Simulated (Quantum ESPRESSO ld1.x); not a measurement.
Q: Isoelectronic series with 76 electrons, all held in the configuration [Xe] 4f14 5d6 6s2, which need not be the ground one along the series. Calculated with ld1.x of Quantum ESPRESSO 7.5: Dirac Kohn-Sham, BLYP, spin-unpolarised, spherical densities, point nucleus; open shells are shared between the two j in proportion to 2j + 1. Total energies (hartree) and mean radii <r> (bohr):

ion    E (hartree)   5d5/2  6s1/2   5d3/2   5p3/2
Os       -17282.77   1.859  2.993   1.773   1.201
Tl5+     -20282.23   1.241  1.927   1.209   1.007
Rn10+    -23591.83  0.9965  1.506  0.9727  0.8651
Pa15+    -27231.63  0.8461  1.253  0.8257  0.7602
Cm20+    -31228.16  0.7402  1.078  0.7216  0.6790

Estimate the row of Md25+.

A: E (hartree) -35616.47; 5d5/2 0.6601; 6s1/2 0.9464; 5d3/2 0.6426; 5p3/2 0.6140.

Timing: 6 timed runs behind this needed 0.74 to 1.1 s of wall time each (median 0.79 s), on one thread of Intel Xeon at 2.6 GHz. The hosts were shared with other jobs, which can slow a run.
